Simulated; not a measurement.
Rh+, 44 electrons, occupied as [Kr] 4d8 (the NIST ground configuration).

All-electron calculation, scalar-relativistic Kohn-Sham, PBE, spin-unpolarised, spherical densities, finite nucleus; Fermi nuclear charge, rms radius 4.4945 fm. Program: a radial shooting solver on a logarithmic mesh with Libxc functionals.

Energy parts (eV):
| part | energy |
|---|---|
| total | -130172.651 |
| kinetic | 134809.088 |
| electron-nucleus | -313871.485 |
| Hartree | 52654.163 |
| exchange-correlation | -3764.418 |

Orbitals (lengths in bohr, moments of r in powers of bohr):
[
 {"orbital": "1s", "occ.": "2", "eigenvalue (eV)": "-23045.60", "<1/r>": "47.05", "<r^2>": "0.001438"},
 {"orbital": "2s", "occ.": "2", "eigenvalue (eV)": "-3347.519", "<1/r>": "10.65", "<r^2>": "0.02374"},
 {"orbital": "2p", "occ.": "6", "eigenvalue (eV)": "-3000.886", "<1/r>": "10.32", "<r^2>": "0.01869"},
 {"orbital": "3s", "occ.": "2", "eigenvalue (eV)": "-604.4269", "<1/r>": "3.710", "<r^2>": "0.1747"},
 {"orbital": "3p", "occ.": "6", "eigenvalue (eV)": "-490.4502", "<1/r>": "3.534", "<r^2>": "0.1772"},
 {"orbital": "3d", "occ.": "10", "eigenvalue (eV)": "-308.1907", "<1/r>": "3.307", "<r^2>": "0.1640"},
 {"orbital": "4s", "occ.": "2", "eigenvalue (eV)": "-90.1820", "<1/r>": "1.399", "<r^2>": "1.091"},
 {"orbital": "4p", "occ.": "6", "eigenvalue (eV)": "-58.1456", "<1/r>": "1.249", "<r^2>": "1.345"},
 {"orbital": "4d", "occ.": "8", "eigenvalue (eV)": "-13.5834", "<1/r>": "0.8784", "<r^2>": "2.928"}
]

The highest occupied level is 4d at -13.583 eV. For comparison, the ionisation energy in NIST's Atomic Spectra Database is 18.080 eV (semi-empirical). In exact Kohn-Sham theory the highest level is minus the ionisation energy, but local and semilocal functionals leave it too shallow, through self-interaction and a potential that decays too fast; potentials with the right tail come closer.

Beside tabulated values, note that spin-unpolarised runs miss the spin-polarisation part of the exchange energy of open shells.

Cost: the calculation behind this needed 0.15 s of wall time on one thread (processor not recorded).
